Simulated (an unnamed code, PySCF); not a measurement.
Al(H)3(OMe2) (C2H9AlO), SMILES COC.[AlH3] (of its parts, which are bonded in the computed structure), neutral, multiplicity 1.

Geometry optimised at B3LYP-D3(BJ)/def2-SVP. The structure was generated by enumeration; whether it is a known compound was not checked.

Vertical ionisation energy (IE) and electron affinity (EA) in eV. Rows of orbital energies are one-electron estimates. Where ΔSCF, EOM or ADC give a negative EA the extra electron is unbound and the value depends on the basis.

| level | IE | EA |
|---|---|---|
| −ε(HOMO), −ε(LUMO), B3LYP/def2-TZVP (PySCF) | 7.18 | 0.08 |
| −ε(HOMO), −ε(LUMO), PBE/def2-TZVP (PySCF) | 6.11 | 0.72 |
| ΔSCF, CAM-B3LYP/def2-SVPD (unnamed code), final states of multiplicity 2 and 2 | (withheld) | (withheld) |
| ΔSCF, PBE/def2-SVPD (unnamed code), final states of multiplicity 2 and 2 | 9.27 | -1.03 |

Q: Complete the blanks. (The exact figures need the calculation; the answer reports its results.)

A: 
- ΔSCF, CAM-B3LYP/def2-SVPD (unnamed code), final states of multiplicity 2 and 2, IE: 9.83
- ΔSCF, CAM-B3LYP/def2-SVPD (unnamed code), final states of multiplicity 2 and 2, EA: -1.31

Q: What vertical singlet–triplet gap does ΔSCF give with CAM-B3LYP/def2-SVPD (unnamed code) and with PBE/def2-SVPD (unnamed code)? (An estimate is asked for; the answer gives what the named calculation found.)

A: 6.36 and 5.53 eV (triplet above singlet where positive).
